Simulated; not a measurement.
The numbers below are computed, except where a source is named.
Ac2+, configuration [Rn] 7s1.

Level of theory: scalar-relativistic Kohn-Sham, BLYP, spin-polarised, spherical densities, finite nucleus; open shells are filled with parallel spins first (spin-orbit coupling, left out, can overturn this in heavy ions); Fermi nuclear charge, rms radius 5.6697 fm (a radial shooting solver on a logarithmic mesh with Libxc functionals).

Energy parts (eV):
part                       energy
total                  -699116.54
kinetic                 810690.52
electron-nucleus      -1758613.35
Hartree                 260926.74
exchange-correlation    -12120.44

Orbitals (lengths in bohr, moments of r in powers of bohr):
orbital,occ.,eigenvalue (eV),<1/r>
1s up,1,-107012.7,115.7
1s down,1,-107012.7,115.7
2s up,1,-19769.54,27.25
2s down,1,-19769.53,27.25
2p up,3,-16614.87,23.16
2p down,3,-16614.86,23.16
3s up,1,-4940.474,10.07
3s down,1,-4940.468,10.07
3p up,3,-4056.514,8.909
3p down,3,-4056.508,8.909
3d up,5,-3247.535,8.297
3d down,5,-3247.529,8.297
4s up,1,-1237.696,4.380
4s down,1,-1237.686,4.381
4p up,3,-948.4183,3.884
4p down,3,-948.4082,3.884
4d up,5,-643.1472,3.506
4d down,5,-643.1359,3.506
4f up,7,-314.6917,3.154
4f down,7,-314.6801,3.154
5s up,1,-276.3845,1.943
5s down,1,-276.3643,1.943
5p up,3,-189.0063,1.680
5p down,3,-188.9813,1.680
5d up,5,-93.9934,1.372
5d down,5,-93.9539,1.372
6s up,1,-54.3299,0.8222
6s down,1,-54.2572,0.8226
6p up,3,-33.6349,0.6601
6p down,3,-33.5074,0.6624
7s up,1,-14.9376,0.3421
7s down,0,-14.4273,0.3420

The highest occupied level is 7s up at -14.938 eV. The spin density at the nucleus is 170.3 e/bohr^3 (1s 0.5, 2s 0.1, 3s 0.1, 4s 0.0, 5s -0.1, 6s -0.8, 7s 170.5). The electron density at the nucleus is 5.312e+06 e/bohr^3 (large components only). For comparison, the ionisation energy in NIST's Atomic Spectra Database is 17.44 eV (semi-empirical). In exact Kohn-Sham theory the highest level is minus the ionisation energy, but local and semilocal functionals leave it too shallow, through self-interaction and a potential that decays too fast; potentials with the right tail come closer. The density falls to 0.001 e/bohr^3 at r = 4.53 bohr. Summed over all electrons, <r^2> = 67.85 bohr^2, which gives a Langevin (diamagnetic) susceptibility term of -53.7 x 10^-6 cm^3/mol. Spin moment in Bohr magnetons: 1.

Run time: the run behind this took 0.42 s of wall time on one thread (processor not recorded).
